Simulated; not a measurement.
Reactions of `CC(O)=CC=S`.

Program: an electronic-structure code. Geometries: PBE0-D4/def2-TZVP. ΔE: electronic, gas phase. CBS: MP2 limit from def2 TZ/QZ plus the TZ coupled-cluster correction, frozen cores. This one scheme is used for every species. Double bonds are as drawn, so ΔE can hold a change between cis and trans. DFT in def2-TZVPP. For Br, Se outer-core shells are correlated without core-valence functions, which leaves a few kJ/mol of doubt a bond. Scalar relativity is left out up to krypton. Each species was taken in one conformer, which may not be the lowest.

| reaction | PBE-D4 (kJ/mol) | B2PLYP (kJ/mol) | HF/CBS(def2) (kJ/mol) | PBE0-D4 (kJ/mol) | CCSD(T)/CBS(def2) (kJ/mol) |
| --- | --- | --- | --- | --- | --- |
| `C/C(O)=C\C=S` + `CC(C)F` → `CC(C)(F)C=S` + `C=C(C)O` | 49 | 38 | 32 | 42 | 26 |
| `C/C(O)=C\C=S` + H₂Se → `C/C(O)=C\[SeH]` + `C=S` | 82 | 71 | 65 | 77 | 61 |
| `C/C(O)=C\C=S` + HBr → `C/C(O)=C/Br` + `C=S` | 72 | 61 | 57 | 69 | 54 |
| `C/C(O)=C\C=S` + `OCS` → `S=COCS` + `C=C(C)O` | 18 | 13 | 11 | 19 | 16 |

Largest T1 diagnostic: 0.017, for `C/C(O)=C\C=S`.

Wall-clock times of runs on species here: PBE0-D4/def2-TZVP vibrational analysis (8 runs), 3.5 s to 3.6 min each. They ran on 2 to 4 threads of various AMD EPYC, Arm Neoverse and Intel Xeon processors (where recorded). Some shared hosts; development build.
